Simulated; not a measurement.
Values are calculated unless marked as measured or tabulated.
Ca7+, 13 electrons, occupied as [Ne] 3s2 3d1 (not the ground configuration). Level of theory: scalar-relativistic Kohn-Sham, SCAN, spin-polarised, spherical densities, finite nucleus; open shells are filled with parallel spins first; meta-GGA in the generalised Kohn-Sham scheme; Fermi nuclear charge, rms radius 3.4776 fm (a radial shooting solver on a logarithmic mesh with Libxc functionals).

Local quantities along the radius. ELF = 1/(1 + alpha^2) is the electron localisation function; alpha = (tau - tau_W)/tau_unif compares the Pauli kinetic energy density with that of the uniform gas (summed over spins). tau is taken from the large components.

```
   r/bohr * ELF (the largest magnitude, 1, reaches the edge; | marks zero)
 0.002501 |                                                      *
 0.003154 |                                                      *
 0.003977 |                                                      *
 0.005016 |                                                      *
 0.006326 |                                                      *
 0.007914 |                                                      *
 0.009981 |                                                      *
  0.01259 |                                                      *
  0.01587 |                                                      *
  0.02002 |                                                      *
  0.02525 |                                                      *
  0.03184 |                                                      *
  0.04015 |                                                      *
  0.05063 |                                                     *
  0.06335 |                                                 *
  0.07989 |                                      *
   0.1007 |                   *
   0.1271 |            *
   0.1602 |                   *
   0.2021 |                                   *
   0.2548 |                                            *
   0.3214 |                                              *
   0.4053 |                                          *
   0.5071 |                      *
   0.6395 |     *
   0.8064 |            *
    1.017 |                              *
    1.283 |                             *
    1.617 |            *
     2.04 | *
    2.572 *
    3.244 *
```

On this mesh the ELF has minima near r = 0.13, 0.64 bohr, which separate the shells, and maxima near 0.32 (0.86), 1.1 (0.61).

Timing: the run behind this took 0.46 s (wall time) on one thread (processor not recorded).
